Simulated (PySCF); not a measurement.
Finite-field polarisability of Tl⁺ (thallium, charge +1)

[Xe] 4f14 5d10 6s2, closed-shell 1S. Computed with PySCF 2.14 in aug-cc-pwCVTZ-DK3 (11s10p8d5f1g, 125 functions), with scalar relativity by spin-free X2C-1e. Frozen: [Xe] 4f14 5d10. Energy changes in a uniform field (μhartree):

| axis | F (au) | HF | MP2 | CCSD | CCSD(T) |
| --- | --- | --- | --- | --- | --- |
| x | 0.0029 | -101.207 | -98.658 | -97.212 | -97.212 |
| x | 0.0058 | -404.912 | -394.717 | -388.937 | -388.937 |

(1) Derive α along x at CCSD(T) from the two fields.

(2) And the mean polarisability at each level?

## Answers

(1) With ΔE = −αF²/2 − γF⁴/24, α = −(16 ΔE(F) − ΔE(2F))/(6F²) = 23.12 bohr³.

(2) HF 24.07, MP2 23.46, CCSD 23.12, CCSD(T) 23.12 bohr³.

Time and hardware: the PySCF run behind this took 38 s of wall time on one thread of Arm Neoverse V2. The host was shared with other jobs. Work shared with other runs, such as the integrals, isn't counted.
